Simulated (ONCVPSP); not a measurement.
**LDA (Perdew-Wang 92) ONCV dataset for palladium (Pd), fully relativistic all-electron reference.**

ONCVPSP 4.0.1 was run on this input:

```
# ATOM AND REFERENCE CONFIGURATION
# atsym  z   nc   nv     iexc    psfile
  Pd 46.00    6    3  -001012      upf
#
#   n    l    f
    1    0    2.00
    2    0    2.00
    2    1    6.00
    3    0    2.00
    3    1    6.00
    3    2   10.00
    4    0    2.00
    4    1    6.00
    4    2   10.00
#
# PSEUDOPOTENTIAL AND OPTIMIZATION
# lmax
    2
#
#   l,   rc,      ep,       ncon, nbas, qcut
    0    1.45    0.00    4    9    8.60
    1    1.65    0.00    4    8    7.50
    2    1.90    0.00    4    8    7.30
#
# LOCAL POTENTIAL
# lloc, lpopt,  rc(5),   dvloc0
    4    5    1.00    4.00
#
# VANDERBILT-KLEINMAN-BYLANDER PROJECTORs
# l, nproj, debl
    0    2    1.80
    1    2    0.90
    2    1    1.70
#
# MODEL CORE CHARGE
# icmod, fcfact, rcfact
    3    4.00    1.45
#
# LOG DERIVATIVE ANALYSIS
# epsh1, epsh2, depsh
   -5.00    5.00    0.04
#
# OUTPUT GRID
# rlmax, drl
    6.00    0.01
#
# TEST CONFIGURATIONS
# ncnf
    4
# nvcnf
#   n    l    f
    3
    4    0    2.00
    4    1    6.00
    4    2    9.00
#
    3
    4    0    2.00
    4    1    6.00
    4    2    8.00
#
    3
    4    0    2.00
    4    1    6.00
    4    2    7.00
#
    3
    4    0    2.00
    4    1    6.00
    4    2    9.50
#
```

Command:

```bash
oncvpspr.x < Pd.dat > Pd.out
```

Output (shortened: citation, most of the input echo, consistency checks and plot data are left out):

```
ONCVPSP  (Optimized Norm-Conservinng Vanderbilt PSeudopotential)
relativistic version 4.0.1

#   n    l    f        energy (Ha)
    1    0    2.00    -8.8647190D+02
    2    0    2.00    -1.2942683D+02
    2    1    6.00    -1.1427713D+02    -1.2012602D+02
    3    0    2.00    -2.3317045D+01
    3    1    6.00    -1.8622434D+01    -1.9642122D+01
    3    2   10.00    -1.1886034D+01    -1.2089565D+01
    4    0    2.00    -3.1379624D+00
    4    1    6.00    -1.8352121D+00    -2.0004430D+00
    4    2   10.00    -1.5216585D-01    -1.6829637D-01

Reference configufation results
  iterations    33
  all-electron total energy (Ha)   -5.04218047D+03

Begin loop to  construct optimized pseudo wave functions
and semi-local pseudopoentials for all angular momenta

WARNING wellstate: negative energy specified for n= 5 l=  0
WARNING scattering state with energy  0.25000000
WARNING will be used for the first projector

   Wellstate for l =  0  n =  6 kap= -1
     eigenvalue =   0.2500
     asymptotic potential =   0.7500
     half-point radius =  8.3991

Calculating optimized projector #   1

 for l=   0

    Fraction of norm inside rc  0.926349
    Optimizing pswf for qcut=   8.60 a_B^-1,  ecut=  36.94 Ha
    Residual kinetic energy error=  3.96D-06 Ha

    Energy error per electron        Cutoff
         Ha          eV             Ha
         0.01000     0.27211       21.42
         0.00100     0.02721       27.08
         0.00010     0.00272       31.54
         0.00001     0.00027       35.23

Calculating optimized projector #   2

 for l=   0

    Fraction of norm inside rc  0.021768
    Optimizing pswf for qcut=   8.60 a_B^-1,  ecut=  36.94 Ha
    Residual kinetic energy error=  1.34D-06 Ha

    Energy error per electron        Cutoff
         Ha          eV             Ha
         0.01000     0.27211       12.69
         0.00100     0.02721       22.30
         0.00010     0.00272       28.48
         0.00001     0.00027       33.31

WARNING wellstate: negative energy specified for n= 5 l=  1
WARNING scattering state with energy  0.25000000
WARNING will be used for the first projector

   Wellstate for l =  1  n =  5 kap= -2
     eigenvalue =   0.2500
     asymptotic potential =   0.7500
     half-point radius =  3.8800

Calculating optimized projector #   1

 for l=   1

    Fraction of norm inside rc  0.925482
    Optimizing pswf for qcut=   7.51 a_B^-1,  ecut=  28.20 Ha
    Residual kinetic energy error=  2.22D-07 Ha

    Energy error per electron        Cutoff
         Ha          eV             Ha
         0.01000     0.27211       13.82
         0.00100     0.02721       17.72
         0.00010     0.00272       20.92
         0.00001     0.00027       23.43

Calculating optimized projector #   2

 for l=   1

    Fraction of norm inside rc  0.064039
    Optimizing pswf for qcut=   7.51 a_B^-1,  ecut=  28.20 Ha
    Residual kinetic energy error=  2.26D-06 Ha

    Energy error per electron        Cutoff
         Ha          eV             Ha
         0.01000     0.27211       10.84
         0.00100     0.02721       14.80
         0.00010     0.00272       18.04
         0.00001     0.00027       20.65

   Wellstate for l =  1  n =  5 kap=  1
     eigenvalue =  -1.1004

Calculating optimized projector #   1

 for l=   1

    Fraction of norm inside rc  0.938457
    Optimizing pswf for qcut=   7.51 a_B^-1,  ecut=  28.20 Ha
    Residual kinetic energy error=  3.37D-07 Ha

    Energy error per electron        Cutoff
         Ha          eV             Ha
         0.01000     0.27211       14.87
         0.00100     0.02721       18.87
         0.00010     0.00272       22.20
         0.00001     0.00027       24.99

Calculating optimized projector #   2

 for l=   1

    Fraction of norm inside rc  0.066542
    Optimizing pswf for qcut=   7.51 a_B^-1,  ecut=  28.20 Ha
    Residual kinetic energy error=  1.62D-06 Ha

    Energy error per electron        Cutoff
         Ha          eV             Ha
         0.01000     0.27211       11.55
         0.00100     0.02721       15.79
         0.00010     0.00272       19.19
         0.00001     0.00027       22.26

Calculating optimized projector #   1

 for l=   2

    Fraction of norm inside rc  0.725725
    Optimizing pswf for qcut=   7.29 a_B^-1,  ecut=  26.60 Ha
    Residual kinetic energy error=  1.99D-05 Ha

    Energy error per electron        Cutoff
         Ha          eV             Ha
         0.01000     0.27211       17.40
         0.00100     0.02721       21.43
         0.00010     0.00272       24.43
         0.00001     0.00027       34.58

Calculating optimized projector #   1

 for l=   2

    Fraction of norm inside rc  0.740857
    Optimizing pswf for qcut=   7.29 a_B^-1,  ecut=  26.60 Ha
    Residual kinetic energy error=  2.20D-05 Ha

    Energy error per electron        Cutoff
         Ha          eV             Ha
         0.01000     0.27211       17.58
         0.00100     0.02721       21.54
         0.00010     0.00272       24.55
         0.00001     0.00027       35.95

Construct Vanderbilt / Kleinmman-Bylander projectors

B matrix Hermiticity error, ll=  0  kap= -1
   1   2   -2.8477D-04

  Orthonormal projector coefficients  1.4319E+01  1.8480E+00

B matrix Hermiticity error, ll=  1  kap= -2
   1   2    2.4171D-04

  Orthonormal projector coefficients  6.5478E+00  1.0072E+00

B matrix Hermiticity error, ll=  1  kap=  1
   1   2    2.6491D-04

  Orthonormal projector coefficients  6.2564E+00  9.3043E-01

 Orthonormal scalar projector coefficients, l =  1
  6.4477E+00  9.8294E-01  1.5086E-03  7.5955E-05

 Orthonormal spin-orbit projector coefficients, l =  1
  3.0747E-01 -1.1231E-01  5.1899E-02 -1.6209E-03

 Orthonormal scalar projector coefficients, l =  2
  5.2307E+00  1.6549E-03

 Orthonormal spin-orbit projector coefficients, l =  2
 -2.5639E-01  2.2508E-02

Model core correction analysis
  based on d2Exc/dn_idn_j

d2excae - all-electron derivatives

   -2.420186D-02   -2.173203D-02   -1.260946D-02
   -2.173207D-02   -2.030003D-02   -1.300426D-02
   -1.260953D-02   -1.300430D-02   -1.233569D-02

d2excps - pseudofunction derivatives with no core correction

   -3.958573D-02   -3.462954D-02   -1.789216D-02
   -3.462998D-02   -3.151602D-02   -1.852418D-02
   -1.789246D-02   -1.852434D-02   -1.786182D-02

rms 2nd derivative error    9.675043E-03

rmatch, rhocmatch    0.6361   22.0565

Teter function model core charge with specified parameters

d2excps - pseudofunction derivatives with core correction

   -2.989169D-02   -2.733688D-02   -1.586194D-02
   -2.733695D-02   -2.581941D-02   -1.683582D-02
   -1.586204D-02   -1.683587D-02   -1.722859D-02

rms 2nd derivative error    4.715534E-03

Pseudoatom total energy -127.989450

Diagnostic tests using Vanderbilt-Kleinman-Bylander pseudopotentials
  relativistic with J = L +/- 1/2 projectors

   l  kap   rcore       rmatch      e in        delta e    norm test   slope test

   0  -1   1.4522057   1.4962978  -3.1379624   0.0000025   1.0002015   1.0001948
   0  -1   1.4522057   1.4962978   0.2500000   0.0000354   1.0003652   1.0003652

   1  -2   1.6564705   1.7067645  -1.8352121  -0.0000001   1.0001631   1.0001680
   1   1   1.6564705   1.7067645  -2.0004430   0.0000025   1.0001758   1.0001706
   1  -2   1.6564705   1.7067645   0.2500000   0.0000175   1.0002841   1.0002841
   1   1   1.6564705   1.7067645   0.2317409   0.0000222   1.0002699   1.0002699

   2  -3   1.9008037   1.9585162  -0.1521659  -0.0000030   0.9999970   1.0000122
   2   2   1.9008037   1.9585162  -0.1682964   0.0000009   1.0000016   0.9999934

Diagnostic tests using Vanderbilt-Kleinman-Bylander pseudopotentials
  relativistic with scalar and spin-orbit non-local projectors

   l  kap   rcore       rmatch      e in        delta e    norm test   slope test

   0  -1   1.4522057   1.4962978  -3.1379624   0.0000025   1.0002015   1.0001948
   0  -1   1.4522057   1.4962978   0.2500000   0.0000354   1.0003652   1.0003652

   1  -2   1.6564705   1.7067645  -1.8352121  -0.0000872   1.0001639   1.0001368
   1   1   1.6564705   1.7067645  -2.0004430  -0.0000792   1.0001731   1.0001409
   1  -2   1.6564705   1.7067645   0.2500000   0.0000140   1.0002759   1.0002759
   1   1   1.6564705   1.7067645   0.2317409   0.0000220   1.0002687   1.0002687

   2  -3   1.9008037   1.9585162  -0.1521659  -0.0004357   1.0002650   0.9991834
   2   2   1.9008037   1.9585162  -0.1682964  -0.0004501   1.0002957   0.9992308

Ghost test for J = L + 1/2

 Testing for bound ghosts
   n   l    E NL Schr. Eq   E Basis Diag.   E Cutoff

   1   0       -3.137960       -3.137959    166.18

   2   1       -1.835212       -1.835207    110.96

   3   2       -0.152169       -0.150208     71.51

 Testing for highly-localized positive-energy ghosts
       l    <radius>/rc     E Basis Diag.   E Cutoff

       0        0.902437       10.357159    166.18  WARNING - GHOST(+)

Ghost test for J = L - 1/2

 Testing for bound ghosts
   n   l    E NL Schr. Eq   E Basis Diag.   E Cutoff

   1   0       -3.137960       -3.137959    166.18

   2   1       -2.000440       -2.000436    110.96

   3   2       -0.168296       -0.166647     71.51

 Testing for highly-localized positive-energy ghosts
       l    <radius>/rc     E Basis Diag.   E Cutoff

       0        0.902437       10.357159    166.18  WARNING - GHOST(+)

Test configuration 0

   n   l kap    f        eae           eps        diff
   1   0  -1  2.0000 -886.47189619
   2   0  -1  2.0000 -129.42683161
   2   1  -2  4.0000 -114.27713379
   2   1   1  2.0000 -120.12602020
   3   0  -1  2.0000  -23.31704543
   3   1  -2  4.0000  -18.62243425
   3   1   1  2.0000  -19.64212164
   3   2  -3  6.0000  -11.88603409
   3   2   2  4.0000  -12.08956527
   4   0  -1  2.0000   -3.13796237   -3.13795988    2.49E-06
   4   1  -2  4.0000   -1.83521208   -1.83521221   -1.26E-07
   4   1   1  2.0000   -2.00044296   -2.00044041    2.55E-06
   4   2  -3  6.0000   -0.15216585   -0.15216882   -2.97E-06
   4   2   2  4.0000   -0.16829637   -0.16829550    8.65E-07

    Total energies and differences
      AE_ref= -5.04218047E+03  AE_tst= -5.04218047E+03  dif=  0.00E+00
      PS_ref= -1.27989450E+02  PS_tst= -1.27989450E+02  dif=  3.52E-12
      PSP excitation error= -3.52E-12

Test configuration 1

   n   l kap    f        eae           eps        diff
   1   0  -1  2.0000 -886.88896992
   2   0  -1  2.0000 -129.84607670
   2   1  -2  4.0000 -114.69617195
   2   1   1  2.0000 -120.54499042
   3   0  -1  2.0000  -23.73664991
   3   1  -2  4.0000  -19.04204154
   3   1   1  2.0000  -20.06170867
   3   2  -3  6.0000  -12.30572982
   3   2   2  4.0000  -12.50925670
   4   0  -1  2.0000   -3.55495419   -3.55490072    5.35E-05
   4   1  -2  4.0000   -2.24889444   -2.24902660   -1.32E-04
   4   1   1  2.0000   -2.41511274   -2.41519468   -8.19E-05
   4   2  -3  5.4000   -0.54004260   -0.54014713   -1.05E-04
   4   2   2  3.6000   -0.55783023   -0.55791934   -8.91E-05

    Total energies and differences
      AE_ref= -5.04218047E+03  AE_tst= -5.04183533E+03  dif=  3.45E-01
      PS_ref= -1.27989450E+02  PS_tst= -1.27644262E+02  dif=  3.45E-01
      PSP excitation error= -5.15E-05

Test configuration 2

   n   l kap    f        eae           eps        diff
   1   0  -1  2.0000 -887.40501310
   2   0  -1  2.0000 -130.36637192
   2   1  -2  4.0000 -115.21615810
   2   1   1  2.0000 -121.06486903
   3   0  -1  2.0000  -24.25453192
   3   1  -2  4.0000  -19.55988861
   3   1   1  2.0000  -20.57965097
   3   2  -3  6.0000  -12.82411405
   3   2   2  4.0000  -13.02767823
   4   0  -1  2.0000   -4.06053986   -4.06027582    2.64E-04
   4   1  -2  4.0000   -2.74778018   -2.74811641   -3.36E-04
   4   1   1  2.0000   -2.91599830   -2.91616091   -1.63E-04
   4   2  -3  4.8000   -1.00555168   -1.00543494    1.17E-04
   4   2   2  3.2000   -1.02508962   -1.02490956    1.80E-04

    Total energies and differences
      AE_ref= -5.04218047E+03  AE_tst= -5.04106054E+03  dif=  1.12E+00
      PS_ref= -1.27989450E+02  PS_tst= -1.26869437E+02  dif=  1.12E+00
      PSP excitation error= -8.67E-05

Test configuration 3

psatom_r: WARNING lschvkbb convergence error n,l,kap,iter=   3   2  -3

ea(ii),et,emin,emax -1.521688E-01 -1.673857E-01 -1.673857E-01 -1.673857E-01
run_config_r: WARNING for fully non-local PS atom,
 WARNING no output for configuration 4

Test configuration 4

   n   l kap    f        eae           eps        diff
   1   0  -1  2.0000 -886.66613456
   2   0  -1  2.0000 -129.62188851
   2   1  -2  4.0000 -114.47210332
   2   1   1  2.0000 -120.32096164
   3   0  -1  2.0000  -23.51254303
   3   1  -2  4.0000  -18.81793686
   3   1   1  2.0000  -19.83760339
   3   2  -3  6.0000  -12.08153435
   3   2   2  4.0000  -12.28505943
   4   0  -1  2.0000   -3.33316982   -3.33313227    3.75E-05
   4   1  -2  4.0000   -2.02919439   -2.02922435   -3.00E-05
   4   1   1  2.0000   -2.19479106   -2.19480288   -1.18E-05
   4   2  -3  5.7000   -0.33451190   -0.33456704   -5.51E-05
   4   2   2  3.8000   -0.35145641   -0.35150544   -4.90E-05

    Total energies and differences
      AE_ref= -5.04218047E+03  AE_tst= -5.04205658E+03  dif=  1.24E-01
      PS_ref= -1.27989450E+02  PS_tst= -1.27865550E+02  dif=  1.24E-01
      PSP excitation error= -1.21E-05
```

The run took about 3.4 s on one core of a shared server CPU.
